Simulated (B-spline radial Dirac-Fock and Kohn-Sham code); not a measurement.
**Form factor and incoherent scattering function of P³⁺**

System: phosphorus as P³⁺, configuration [Ne] 3s2, inside a Watson sphere of charge -3 and radius 1.6 Å (a model of the Madelung potential; inside it an electron's potential energy is raised by 27.0 eV).

Model: relativistic Hartree-Fock (Dirac-Fock) wave functions, averaged over the configuration. Program: a B-spline atomic structure program. f₀ is the Fourier transform of the spherical electron density, S the Waller-Hartree incoherent function, and s = sin θ/λ. The electron scattering factor follows from the Mott-Bethe formula f_e = 0.023934 Å⁻¹·(Z − f₀)/s².

```csv
s (Å⁻¹),f₀,S,f_e (Å)
0,12.000,0.000,–
0.04,11.894,0.183,46.456
0.05,11.836,0.281,30.288
0.06,11.767,0.396,21.497
0.08,11.595,0.667,12.733
0.1,11.387,0.976,8.648
0.12,11.149,1.300,6.402
0.16,10.614,1.934,4.101
0.2,10.047,2.488,2.964
0.25,9.354,3.059,2.162
0.32,8.480,3.742,1.524
0.4,7.622,4.504,1.104
0.51,6.588,5.551,0.774
0.65,5.388,6.761,0.545
0.83,4.057,8.020,0.380
1.06,2.841,9.135,0.259
1.34,2.009,9.927,0.173
1.71,1.519,10.495,0.110
2.17,1.254,10.933,0.070
2.76,1.029,11.329,0.044
3.5,0.779,11.645,0.028
4.45,0.523,11.850,0.017
5.66,0.310,11.949,0.011
```

f₀ starts at the number of electrons, 12, and has fallen to half at s ≈ 0.58 Å⁻¹. The sum of ⟨r²⟩ over the electrons is 9.086 bohr². For an ion f_e diverges as s goes to zero, because of the net charge.

Values without a named source are computed, but for edge energies of neutral atoms, which are taken from tables.
